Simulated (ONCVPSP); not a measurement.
**Building the ONCV potential for Sc (PBE, fully relativistic).**

Input for ONCVPSP 4.0.1:

```
# ATOM AND REFERENCE CONFIGURATION
# atsym  z   nc   nv     iexc    psfile
  Sc 21.00    3    4        4      upf
#
#   n    l    f
    1    0    2.00
    2    0    2.00
    2    1    6.00
    3    0    2.00
    3    1    6.00
    3    2    1.00
    4    0    2.00
#
# PSEUDOPOTENTIAL AND OPTIMIZATION
# lmax
    2
#
#   l,   rc,      ep,       ncon, nbas, qcut
    0    1.70    0.00    5   10    6.40
    1    1.65    0.00    4    9    9.10
    2    2.75    0.00    4    9    6.30
#
# LOCAL POTENTIAL
# lloc, lpopt,  rc(5),   dvloc0
    4    5    1.30    0.00
#
# VANDERBILT-KLEINMAN-BYLANDER PROJECTORs
# l, nproj, debl
    0    2    2.60
    1    1    1.20
    2    1    1.20
#
# MODEL CORE CHARGE
# icmod, fcfact, rcfact
    3    2.25    1.25
#
# LOG DERIVATIVE ANALYSIS
# epsh1, epsh2, depsh
   -4.00    5.00    0.02
#
# OUTPUT GRID
# rlmax, drl
    6.00    0.01
#
# TEST CONFIGURATIONS
# ncnf
    4
# nvcnf
#   n    l    f
    4
    3    0    2.00
    3    1    6.00
    3    2    1.00
    4    0    1.00
#
    4
    3    0    2.00
    3    1    6.00
    3    2    1.00
    4    0    0.00
#
    4
    3    0    2.00
    3    1    6.00
    3    2    0.00
    4    0    0.00
#
    4
    3    0    1.00
    3    1    6.00
    3    2    1.00
    4    0    2.00
#
```

Command:

```bash
oncvpspr.x < Sc.dat > Sc.out
```

Output (shortened: citation, most of the input echo, consistency checks and plot data are left out):

```
ONCVPSP  (Optimized Norm-Conservinng Vanderbilt PSeudopotential)
relativistic version 4.0.1

#   n    l    f        energy (Ha)
    1    0    2.00    -1.6157167D+02
    2    0    2.00    -1.7427737D+01
    2    1    6.00    -1.4208008D+01    -1.4378587D+01
    3    0    2.00    -2.0223547D+00
    3    1    6.00    -1.2292586D+00    -1.2479925D+00
    3    2    1.00    -1.1841787D-01    -1.1952957D-01
    4    0    2.00    -1.5371532D-01

Reference configufation results
  iterations    24
  all-electron total energy (Ha)   -7.64062673D+02

Begin loop to  construct optimized pseudo wave functions
and semi-local pseudopoentials for all angular momenta

Calculating optimized projector #   1

 for l=   0

    Fraction of norm inside rc  0.927047
    Optimizing pswf for qcut=   6.40 a_B^-1,  ecut=  20.50 Ha
    Residual kinetic energy error=  7.71D-05 Ha

    Energy error per electron        Cutoff
         Ha          eV             Ha
         0.01000     0.27211       10.97
         0.00100     0.02721       16.06
         0.00010     0.00272       20.22
         0.00001     0.00027       90.82

Calculating optimized projector #   2

 for l=   0

    Fraction of norm inside rc  0.040728
    Optimizing pswf for qcut=   6.40 a_B^-1,  ecut=  20.50 Ha
    Residual kinetic energy error=  2.58D-05 Ha

    Energy error per electron        Cutoff
         Ha          eV             Ha
         0.01000     0.27211        3.83
         0.00100     0.02721       13.14
         0.00010     0.00272       18.01
         0.00001     0.00027       28.86

Calculating optimized projector #   1

 for l=   1

    Fraction of norm inside rc  0.853442
    Optimizing pswf for qcut=   9.10 a_B^-1,  ecut=  41.40 Ha
    Residual kinetic energy error=  2.00D-09 Ha

    Energy error per electron        Cutoff
         Ha          eV             Ha
         0.01000     0.27211       13.23
         0.00100     0.02721       17.67
         0.00010     0.00272       21.64
         0.00001     0.00027       25.10

Calculating optimized projector #   1

 for l=   1

    Fraction of norm inside rc  0.857553
    Optimizing pswf for qcut=   9.10 a_B^-1,  ecut=  41.40 Ha
    Residual kinetic energy error=  1.80D-09 Ha

    Energy error per electron        Cutoff
         Ha          eV             Ha
         0.01000     0.27211       13.46
         0.00100     0.02721       18.06
         0.00010     0.00272       22.10
         0.00001     0.00027       25.72

Calculating optimized projector #   1

 for l=   2

    Fraction of norm inside rc  0.820587
    Optimizing pswf for qcut=   6.29 a_B^-1,  ecut=  19.80 Ha
    Residual kinetic energy error=  1.54D-07 Ha

    Energy error per electron        Cutoff
         Ha          eV             Ha
         0.01000     0.27211       10.92
         0.00100     0.02721       13.45
         0.00010     0.00272       15.52
         0.00001     0.00027       17.08

Calculating optimized projector #   1

 for l=   2

    Fraction of norm inside rc  0.822355
    Optimizing pswf for qcut=   6.29 a_B^-1,  ecut=  19.80 Ha
    Residual kinetic energy error=  1.55D-07 Ha

    Energy error per electron        Cutoff
         Ha          eV             Ha
         0.01000     0.27211       10.94
         0.00100     0.02721       13.47
         0.00010     0.00272       15.54
         0.00001     0.00027       17.09

Construct Vanderbilt / Kleinmman-Bylander projectors

B matrix Hermiticity error, ll=  0  kap= -1
   1   2    1.0382D-04

  Orthonormal projector coefficients  6.9552E+00  1.1993E+00

 Orthonormal scalar projector coefficients, l =  1
  1.1031E+00  8.7915E-05

 Orthonormal spin-orbit projector coefficients, l =  1
  3.4869E-02 -5.5622E-03

 Orthonormal scalar projector coefficients, l =  2
 -1.2939E+00 -3.3273E-06

 Orthonormal spin-orbit projector coefficients, l =  2
  1.9490E-03 -1.4726E-03

Model core correction analysis
  based on d2Exc/dn_idn_j

d2excae - all-electron derivatives

   -3.158230D-02   -2.869209D-02   -1.715554D-02   -1.812547D-03
   -2.869228D-02   -2.715757D-02   -1.749316D-02   -2.328393D-03
   -1.715574D-02   -1.749325D-02   -1.702726D-02   -1.007109D-02
   -1.812287D-03   -2.327921D-03   -1.006817D-02   -2.732151D-02

d2excps - pseudofunction derivatives with no core correction

   -4.579334D-02   -3.923069D-02   -1.981709D-02   -2.728014D-03
   -3.923150D-02   -3.744209D-02   -2.219380D-02   -2.965465D-03
   -1.981673D-02   -2.219352D-02   -2.560780D-02   -1.101933D-02
   -2.727945D-03   -2.964841D-03   -1.101565D-02   -2.930757D-02

rms 2nd derivative error    6.471430E-03

rmatch, rhocmatch    0.5748   12.6705

Teter function model core charge with specified parameters

d2excps - pseudofunction derivatives with core correction

   -4.086473D-02   -3.771454D-02   -1.976707D-02   -2.323131D-03
   -3.771464D-02   -3.657100D-02   -2.219581D-02   -2.840206D-03
   -1.976674D-02   -2.219559D-02   -2.566292D-02   -1.100914D-02
   -2.322723D-03   -2.839574D-03   -1.100546D-02   -2.927493D-02

rms 2nd derivative error    5.458032E-03

Pseudoatom total energy  -46.492922

Diagnostic tests using Vanderbilt-Kleinman-Bylander pseudopotentials
  relativistic with J = L +/- 1/2 projectors

   l  kap   rcore       rmatch      e in        delta e    norm test   slope test

   0  -1   1.7075628   1.7594081  -2.0223547   0.0000006   1.0000977   1.0000936
   0  -1   1.7075628   1.7594081  -0.1537153   0.0000020   1.0000278   1.0000232

   1  -2   1.6572452   1.7075628  -1.2292586  -0.0000046   0.9999944   1.0000074
   1   1   1.6572452   1.7075628  -1.2479925  -0.0000014   0.9999982   0.9999995

   2  -3   2.7555934   2.8392592  -0.1184179  -0.0000004   0.9999984   1.0000049
   2   2   2.7555934   2.8392592  -0.1195296   0.0000001   1.0000010   0.9999963

Diagnostic tests using Vanderbilt-Kleinman-Bylander pseudopotentials
  relativistic with scalar and spin-orbit non-local projectors

   l  kap   rcore       rmatch      e in        delta e    norm test   slope test

   0  -1   1.7075628   1.7594081  -2.0223547   0.0000006   1.0000977   1.0000936
   0  -1   1.7075628   1.7594081  -0.1537153   0.0000020   1.0000278   1.0000232

   1  -2   1.6572452   1.7075628  -1.2292586  -0.0000401   1.0000054   0.9999940
   1   1   1.6572452   1.7075628  -1.2479925  -0.0000371   1.0000093   0.9999866

   2  -3   2.7555934   2.8392592  -0.1184179  -0.0000003   0.9999981   1.0000053
   2   2   2.7555934   2.8392592  -0.1195296   0.0000002   1.0000007   0.9999966

Ghost test for J = L + 1/2

 Testing for bound ghosts
   n   l    E NL Schr. Eq   E Basis Diag.   E Cutoff

   1   0       -2.022354       -2.022352    153.95
   2   0       -0.153713       -0.067575    153.95

   2   1       -1.229263       -1.229214    110.45

   3   2       -0.118418       -0.117968     45.40

 Testing for highly-localized positive-energy ghosts
       l    <radius>/rc     E Basis Diag.   E Cutoff

Ghost test for J = L - 1/2

 Testing for bound ghosts
   n   l    E NL Schr. Eq   E Basis Diag.   E Cutoff

   1   0       -2.022354       -2.022352    153.95
   2   0       -0.153713       -0.067575    153.95

   2   1       -1.247994       -1.247949    110.45

   3   2       -0.119529       -0.119091     45.40

 Testing for highly-localized positive-energy ghosts
       l    <radius>/rc     E Basis Diag.   E Cutoff

Test configuration 0

   n   l kap    f        eae           eps        diff
   1   0  -1  2.0000 -161.57166724
   2   0  -1  2.0000  -17.42773655
   2   1  -2  4.0000  -14.20800815
   2   1   1  2.0000  -14.37858715
   3   0  -1  2.0000   -2.02235468   -2.02235413    5.52E-07
   3   1  -2  4.0000   -1.22925862   -1.22926320   -4.58E-06
   3   1   1  2.0000   -1.24799255   -1.24799398   -1.44E-06
   3   2  -3  0.6000   -0.11841787   -0.11841827   -3.95E-07
   3   2   2  0.4000   -0.11952957   -0.11952947    9.94E-08
   4   0  -1  2.0000   -0.15371532   -0.15371328    2.04E-06

    Total energies and differences
      AE_ref= -7.64062673E+02  AE_tst= -7.64062673E+02  dif=  0.00E+00
      PS_ref= -4.64929218E+01  PS_tst= -4.64929218E+01  dif=  2.13E-14
      PSP excitation error= -2.13E-14

Test configuration 1

   n   l kap    f        eae           eps        diff
   1   0  -1  2.0000 -161.83340973
   2   0  -1  2.0000  -17.68518773
   2   1  -2  4.0000  -14.46582343
   2   1   1  2.0000  -14.63642834
   3   0  -1  2.0000   -2.27952336   -2.28167401   -2.15E-03
   3   1  -2  4.0000   -1.48634700   -1.48797104   -1.62E-03
   3   1   1  2.0000   -1.50508525   -1.50673372   -1.65E-03
   3   2  -3  0.6000   -0.36585012   -0.36683092   -9.81E-04
   3   2   2  0.4000   -0.36706191   -0.36804713   -9.85E-04
   4   0  -1  1.0000   -0.35746650   -0.35758222   -1.16E-04

    Total energies and differences
      AE_ref= -7.64062673E+02  AE_tst= -7.63809217E+02  dif=  2.53E-01
      PS_ref= -4.64929218E+01  PS_tst= -4.62394392E+01  dif=  2.53E-01
      PSP excitation error= -2.64E-05

Test configuration 2

   n   l kap    f        eae           eps        diff
   1   0  -1  2.0000 -162.14997435
   2   0  -1  2.0000  -17.99608930
   2   1  -2  4.0000  -14.77718978
   2   1   1  2.0000  -14.94783041
   3   0  -1  2.0000   -2.58691847   -2.59241183   -5.49E-03
   3   1  -2  4.0000   -1.79246743   -1.79669824   -4.23E-03
   3   1   1  2.0000   -1.81129297   -1.81558275   -4.29E-03
   3   2  -3  0.6000   -0.65773448   -0.65982025   -2.09E-03
   3   2   2  0.4000   -0.65905894   -0.66115243   -2.09E-03
   4   0  -1  0.0000   -0.58383810   -0.58383810    0.00E+00

    Total energies and differences
      AE_ref= -7.64062673E+02  AE_tst= -7.63340012E+02  dif=  7.23E-01
      PS_ref= -4.64929218E+01  PS_tst= -4.57698307E+01  dif=  7.23E-01
      PSP excitation error= -4.30E-04

Test configuration 3

psatom_r: WARNING lschvkbb convergence error n,l,kap,iter=   3   2  -3

ea(ii),et,emin,emax -1.287020E-01 -1.415723E-01 -1.415723E-01 -1.415723E-01

psatom_r: WARNING lschvkbb convergence error n,l,kap,iter=   1   0  -1

ea(ii),et,emin,emax -2.049272E+00 -1.844345E+00 -1.844345E+00 -1.844345E+00

psatom_r: WARNING lschvkbb convergence error n,l,kap,iter=   2   1  -2

ea(ii),et,emin,emax -1.255789E+00 -1.130210E+00 -1.130210E+00 -1.130210E+00

psatom_r: WARNING lschvkbb convergence error n,l,kap,iter=   3   2  -3

ea(ii),et,emin,emax -1.287020E-01 -1.158318E-01 -1.158318E-01 -1.158318E-01

psatom_r: WARNING lschvkbb convergence error n,l,kap,iter=   1   0  -1

ea(ii),et,emin,emax -2.049272E+00 -1.844345E+00 -1.844345E+00 -1.844345E+00

psatom_r: WARNING lschvkbb convergence error n,l,kap,iter=   2   1  -2

ea(ii),et,emin,emax -1.255789E+00 -1.130210E+00 -1.130210E+00 -1.130210E+00

psatom_r: WARNING lschvkbb convergence error n,l,kap,iter=   3   2  -3

ea(ii),et,emin,emax -1.287020E-01 -1.158318E-01 -1.158318E-01 -1.158318E-01

psatom_r: WARNING lschvkbb convergence error n,l,kap,iter=   2   0  -1

ea(ii),et,emin,emax -1.589740E-01 -1.430766E-01 -1.430766E-01 -1.430766E-01
run_config_r: WARNING for fully non-local PS atom,
 WARNING no output for configuration 4

Test configuration 4

   n   l kap    f        eae           eps        diff
   1   0  -1  2.0000 -162.24660620
   2   0  -1  2.0000  -18.06188021
   2   1  -2  4.0000  -14.84563192
   2   1   1  2.0000  -15.01649987
   3   0  -1  1.0000   -2.55147961   -2.57508701   -2.36E-02
   3   1  -2  4.0000   -1.74342799   -1.75968993   -1.63E-02
   3   1   1  2.0000   -1.76347247   -1.77992697   -1.65E-02
   3   2  -3  0.6000   -0.57311180   -0.55290049    2.02E-02
   3   2   2  0.4000   -0.57473401   -0.55443886    2.03E-02
   4   0  -1  2.0000   -0.42451098   -0.42631403   -1.80E-03

    Total energies and differences
      AE_ref= -7.64062673E+02  AE_tst= -7.61785286E+02  dif=  2.28E+00
      PS_ref= -4.64929218E+01  PS_tst= -4.42035187E+01  dif=  2.29E+00
      PSP excitation error= -1.20E-02
```

The run took about 4 s on one core of a shared server CPU.
